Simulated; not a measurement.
Computed with an electronic-structure code on PBE0-D4/def2-TZVP structures; ΔE is electronic, products minus reactants. CCSD(T)/CBS adds triple-zeta CCSD(T) − MP2 to the extrapolated MP2 energy (def2 sets, frozen cores). This one scheme is used for every species. One conformer a species, not always the lowest.

Reaction (formal exchange of groups at the Si–N bond): `NCO[SiH2]N` + CH₄ → `C[SiH2]OCN` + NH₃

```csv
species,MP2/CBS(def2) energy (Eh)
`NCO[SiH2]N`,-516.51190
CH₄,-40.43551
`C[SiH2]OCN`,-500.42701
NH₃,-56.48866
```

(1) Work out ΔE.

Largest T1 diagnostic among the species: 0.011.

Results:

(1) ΔE = (-500.42701) + (-56.48866) − (-516.51190) − (-40.43551) = 0.03174 Eh = +83.3 kJ/mol. CCSD(T)/CBS gives +80.9 kJ/mol.

At CCSD(T), def2-SVP lies +6.9 kJ/mol from the extrapolated value and def2-TZVPP +1.2 kJ/mol. From BLYP to BHLYP (50 % exact exchange), in def2-TZVPP and without D4, ΔE moves by +4.3 kJ/mol.

Wall-clock times of runs on species here: CCSD(T)/def2-TZVPP single point (4 runs), 0.55 s to 3.9 min each. They ran on 2 to 4 threads of various AMD EPYC, Arm Neoverse and Intel Xeon processors (where recorded). Some shared hosts; development build.
